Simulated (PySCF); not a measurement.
Someone meant to run MP2/def2-SV(P) (PySCF) on HS$_{2}$ (SMILES [S]S), doublet, geometry from GFN2-xTB.

The PySCF input:
```python
from pyscf import gto, scf, mp

mol = gto.Mole()
mol.atom = '''
S     0.91067831   -0.45184823   -0.02081956
S    -0.80573747    0.48637639    0.01910795
H    -1.67905351   -0.55245053    0.02738580
H    -1.67905351   -0.55245053    0.02738580
'''
mol.basis = 'def2-sv(p)'
mol.spin = 1
mol.verbose = 4
mol.build()

mf = scf.UHF(mol)
mf.kernel()

pt = mp.MP2(mf)
pt.kernel()
print('E(MP2) = %.10f' % pt.e_tot)
```

What the program printed (banner, timings and long lists left out):

```
Traceback (most recent call last):
  File "input.py", line 13, in <module>
  File "site-packages/pyscf/gto/mole.py", line 2604, in build
  File "site-packages/pyscf/gto/mole.py", line 2392, in nelec
RuntimeError: Electron number 34 and spin 1 are not consistent
Note mol.spin = 2S = Nalpha - Nbeta, not 2S+1
```

Question: Find the mistake and give the fix.

Answer: The line of atom 3 was pasted twice. The program stops before any SCF cycle: `RuntimeError: Electron number 34 and spin 1 are not consistent`. Mend: delete the second copy.
```diff
-H    -1.67905351   -0.55245053    0.02738580
```
The mended run converges to -795.61657 Eh.
